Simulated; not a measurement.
The platinum ion Pt3+, 75 electrons, occupied as [Kr] 4d10 4f14 5s1.75 5p6 5d7 6s0.25 (fractional occupations, a model configuration).

Calculated with a radial shooting solver on a logarithmic mesh with Libxc functionals: Dirac Kohn-Sham, BLYP, spin-unpolarised, spherical densities, finite nucleus; open shells fill j = l - 1/2 first; Fermi nuclear charge, rms radius 5.427 fm.

Energy parts (eV):
| part | energy |
|---|---|
| total | -501798.51 |
| kinetic | 573784.95 |
| electron-nucleus | -1258640.61 |
| Hartree | 192769.91 |
| exchange-correlation | -9712.75 |

Orbitals (lengths in bohr, moments of r in powers of bohr; r(max) is where P^2 peaks):
orbital  occ.  eigenvalue (eV)   r(max)   <1/r>  small-component weight
1s1/2       2        -78317.38  0.01062   93.90                8.75e-02
2s1/2       2        -13779.52  0.06144   23.03                2.00e-02
2p1/2       2        -13212.94  0.04532   23.00                2.01e-02
2p3/2       4        -11483.57  0.05258   18.86                1.79e-02
3s1/2       2        -3264.720   0.1729   8.456                6.66e-03
3p1/2       2        -3009.405   0.1614   8.373                6.61e-03
3p3/2       4        -2629.270   0.1762   7.295                5.98e-03
3d3/2       4        -2202.446   0.1374   7.193                5.87e-03
3d5/2       6        -2120.498   0.1415   6.945                5.69e-03
4s1/2       2        -730.4265   0.3903   3.574                2.24e-03
4p1/2       2        -621.9443   0.3888   3.465                2.15e-03
4p3/2       4        -531.3662   0.4194   3.090                1.91e-03
4d3/2       4        -353.2925   0.4129   2.885                1.71e-03
4d5/2       6        -336.4462   0.4224   2.798                1.65e-03
5s1/2    1.75        -138.0070   0.8683   1.442                5.58e-04
4f5/2       6        -108.9173   0.3825   2.410                1.27e-03
4f7/2       8        -105.4560   0.3871   2.375                1.24e-03
5p1/2       2        -103.0813   0.9187   1.318                4.78e-04
5p3/2       4         -87.7157   0.9977   1.185                4.08e-04
5d3/2       4         -40.5161    1.202  0.8955                2.41e-04
5d5/2       3         -38.8410    1.237  0.8659                2.27e-04
6s1/2    0.25         -32.9088    2.104  0.5496                1.02e-04
6p1/2       0         -25.1515    2.417  0.4711                7.63e-05
6p3/2       0         -23.1387    2.624  0.4351                6.75e-05

The highest occupied level is 6s1/2 at -32.909 eV. The density falls to 0.001 e/bohr^3 at r = 3.42 bohr.

Cost: the calculation behind this took 0.16 s of wall time on one thread (processor not recorded).
